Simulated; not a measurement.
Isolated molecules relaxed with PBE0-D4/def2-TZVP; ΔE leaves out vibrations. CCSD(T)/CBS is the MP2 limit (def2-TZVPP, def2-QZVPP) plus CCSD(T) − MP2 in def2-TZVPP, frozen cores. DFT in def2-TZVPP. B3LYP here is the variant with VWN-RPA as its local correlation; programs differ in this. Each species was taken in one conformer, which may not be the lowest.

Reaction (redistribution): `BB(C)[SiH2]F` + `O=COC[SiH3]` → `O=CO[SiH2]F` + `BB(C)C[SiH3]`

```json
{"level": "PBE-D4", "ΔE (kJ/mol)": "-188.1", "difference from CCSD(T)/CBS": "35.1"}
{"level": "r2SCAN-D4", "ΔE (kJ/mol)": "-208.3", "difference from CCSD(T)/CBS": "14.9"}
{"level": "PBE0-D4", "ΔE (kJ/mol)": "-203.4", "difference from CCSD(T)/CBS": "19.8"}
{"level": "B3LYP-D4", "ΔE (kJ/mol)": "-207.7", "difference from CCSD(T)/CBS": "15.5"}
{"level": "ωB97X-V", "ΔE (kJ/mol)": "-211.1", "difference from CCSD(T)/CBS": "12.1"}
{"level": "ωB97M-V", "ΔE (kJ/mol)": "-219.0", "difference from CCSD(T)/CBS": "4.2"}
{"level": "B2PLYP", "ΔE (kJ/mol)": "-216.9", "difference from CCSD(T)/CBS": "6.3"}
{"level": "PBE", "ΔE (kJ/mol)": "-186.1", "difference from CCSD(T)/CBS": "37.1"}
{"level": "r2SCAN", "ΔE (kJ/mol)": "-207.7", "difference from CCSD(T)/CBS": "15.5"}
{"level": "PBE0", "ΔE (kJ/mol)": "-201.7", "difference from CCSD(T)/CBS": "21.5"}
{"level": "B3LYP", "ΔE (kJ/mol)": "-204.5", "difference from CCSD(T)/CBS": "18.7"}
{"level": "HF/def2-TZVPP", "ΔE (kJ/mol)": "-233.0", "difference from CCSD(T)/CBS": "-9.8"}
{"level": "MP2/def2-TZVPP", "ΔE (kJ/mol)": "-236.2", "difference from CCSD(T)/CBS": "-13.0"}
{"level": "SCS-MP2/def2-TZVPP", "ΔE (kJ/mol)": "-231.4", "difference from CCSD(T)/CBS": "-8.2"}
{"level": "CCSD/def2-TZVPP", "ΔE (kJ/mol)": "-224.4", "difference from CCSD(T)/CBS": "-1.2"}
{"level": "CCSD(T)/def2-TZVPP", "ΔE (kJ/mol)": "-221.5", "difference from CCSD(T)/CBS": "1.7"}
{"level": "HF/def2-QZVPP", "ΔE (kJ/mol)": "-235.0", "difference from CCSD(T)/CBS": "-11.8"}
{"level": "MP2/def2-QZVPP", "ΔE (kJ/mol)": "-237.8", "difference from CCSD(T)/CBS": "-14.6"}
{"level": "SCS-MP2/def2-QZVPP", "ΔE (kJ/mol)": "-233.1", "difference from CCSD(T)/CBS": "-9.9"}
{"level": "HF/CBS(def2)", "ΔE (kJ/mol)": "-235.3", "difference from CCSD(T)/CBS": "-12.1"}
{"level": "MP2/CBS(def2)", "ΔE (kJ/mol)": "-237.9", "difference from CCSD(T)/CBS": "-14.7"}
{"level": "CCSD/CBS(def2)", "ΔE (kJ/mol)": "-226.1", "difference from CCSD(T)/CBS": "-2.9"}
{"level": "CCSD(T)/CBS", "ΔE (kJ/mol)": "-223.2", "difference from CCSD(T)/CBS": "0"}
```

Largest T1 diagnostic among the species: 0.015.

From PBE to PBE0 (25 % exact exchange), in def2-TZVPP and without D4, ΔE moves by −15.6 kJ/mol. The D4 term adds −3.2 kJ/mol with B3LYP and −1.7 kJ/mol with PBE0; it sums over pairs of atoms, weighted by their polarisabilities, and B3LYP, whose exchange is more repulsive, gets the larger term.

CCSD(T)/CBS has its own doubt, a few kJ/mol and more with outer-core shells, so smaller differences from it don't rank the levels.

Wall times of runs on species here (8 to 15 atoms): PBE-D4/def2-TZVPP single point (4 runs), 1 to 2.5 s each on 2 to 4 threads; r2SCAN-D4/def2-TZVPP single point (4 runs), 1.5 to 4.8 s each on 2 to 4 threads; wB97X-V/def2-TZVPP single point (4 runs), 2.5 to 8 s each on 2 to 4 threads; B97M-V/def2-TZVPP single point, 10 s on 2 threads; PBE0-D4/def2-TZVP relaxation (4 runs), 9 to 37 s each on 2 to 4 threads; CCSD(T)/def2-TZVPP single point (4 runs), 42 s to 3.8 min each on 2 to 4 threads. They ran on various AMD EPYC and Arm Neoverse processors. The hosts were shared with other jobs. The program was a development build.
